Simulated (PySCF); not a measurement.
# Telling isomers of C$_{5}$H$_{12}$Si$_{2}$ apart by NMR

PySCF calculation with coordinates at the GFN2-xTB level and σ from GIAO-PBE0/pcSseg-1; non-relativistic, rapidly exchanging positions averaged, gas phase, one conformer.

δ = σ(ref) − σ, references computed at the same level: TMS for 1H (σref 31.72) and 13C (σref 186.93). Where no couplings were computed, multiplicities follow the n + 1 count of equivalent neighbours, and m marks all less simple cases (inequivalent or close neighbours, rings, F or P nearby). Shifts are as computed. Against solution values, carbons near 30 ppm lie about +3 ppm off and those near 130 ppm about +5 ppm. Of 1309 compounds with measured shifts, 239 miss one by over three times the rms of a fit or turn the order of signals round; such compounds aren't used in these exercises.

(1) Tabulate the signals of `C=CC/C([SiH3])=C/[SiH3]`, `[SiH3]/C=C(/[SiH3])C1CC1`, `[SiH3]/C=C/[SiH2]C1CC1`, `C#C[C@@H]([SiH3])[C@H](C)[SiH3]` and their relative energies.

(2) What is the quickest way to tell C=CC/C([SiH3])=C/[SiH3] from C#C[C@@H]([SiH3])[C@H](C)[SiH3]?

(3) What is the quickest way to tell [SiH3]/C=C(/[SiH3])C1CC1 from [SiH3]/C=C/[SiH2]C1CC1?

(4) What is the quickest way to tell [SiH3]/C=C(/[SiH3])C1CC1 from C#C[C@@H]([SiH3])[C@H](C)[SiH3]?

Results:

(1) 
```json
{"SMILES": "C=CC/C([SiH3])=C/[SiH3]", "carbon types": "1×C 2×CH 2×CH2", "δC": "166.9, 144.2, 141.3, 120.4, 60.3", "δH": "6.86 (q, 1H), 6.22 (m, 1H), 5.38 (m, 1H), 5.24 (m, 1H), 4.27 (s, 3H), 4.14 (d, 3H), 3.21 (d, 2H)", "E rel. (kcal/mol)": "7.6"}
{"SMILES": "[SiH3]/C=C(/[SiH3])C1CC1", "carbon types": "1×C 2×CH 2×CH2", "δC": "172.0, 138.3, 25.3, 9.3", "δH": "6.45 (q, 1H), 4.23 (d, 3H), 3.98 (s, 3H), 1.69 (m, 1H), 0.94 (m, 2H), 0.65 (m, 2H)", "E rel. (kcal/mol)": "6.0"}
{"SMILES": "[SiH3]/C=C/[SiH2]C1CC1", "carbon types": "3×CH 2×CH2", "δC": "157.8, 152.9, 3.2, -8.1", "δH": "7.29 (m, 1H), 7.16 (m, 1H), 4.24 (m, 2H), 4.23 (d, 3H), 0.74 (m, 2H), 0.25 (m, 2H), -0.23 (m, 1H)", "E rel. (kcal/mol)": "0.0"}
{"SMILES": "C#C[C@@H]([SiH3])[C@H](C)[SiH3]", "carbon types": "1×C 3×CH 1×CH3", "δC": "91.8, 78.6, 23.9, 20.1, 18.9", "δH": "4.07 (d, 3H), 3.97 (d, 3H), 1.76 (m, 1H), 1.72 (m, 1H), 1.25 (m, 1H), 1.19 (m, 3H)", "E rel. (kcal/mol)": "21.4"}
```

Energies are electronic energies at PBE0/pcSseg-1 on these geometries, without zero-point or thermal terms, each for the one conformer computed, which needn't be the lowest.

(2) Both give the same number of carbon signals, but DEPT or the intensities differ. The first has a fully substituted alkene carbon (C) at 166.9 ppm, the second an alkyne carbon (C) at 91.8 ppm. In the proton spectra the most deshielded non-exchanging signals are 6.86 (q, 1H) and 4.07 (d, 3H).

(3) Both give the same number of carbon signals, but DEPT or the intensities differ. The first has a fully substituted alkene carbon (C) at 172.0 ppm, the second a three-membered-ring carbon (CH) at -8.1 ppm. Their most deshielded carbons lie at 172.0 and 157.8 ppm. In the proton spectra the most deshielded non-exchanging signals are 6.45 (q, 1H) and 7.29 (m, 1H).

(4) Count the carbon signals: 4 against 5. The first has a fully substituted alkene carbon (C) at 172.0 ppm, the second an alkyne carbon (C) at 91.8 ppm. In the proton spectra the most deshielded non-exchanging signals are 6.45 (q, 1H) and 4.07 (d, 3H).

Run times: 4 timed runs behind this (PBE0/pcSseg-1 NMR shielding; inputs of 19 atoms) needed 49 to 61 s of wall time each, on one thread of Arm Neoverse N1. The hosts were shared with other jobs.
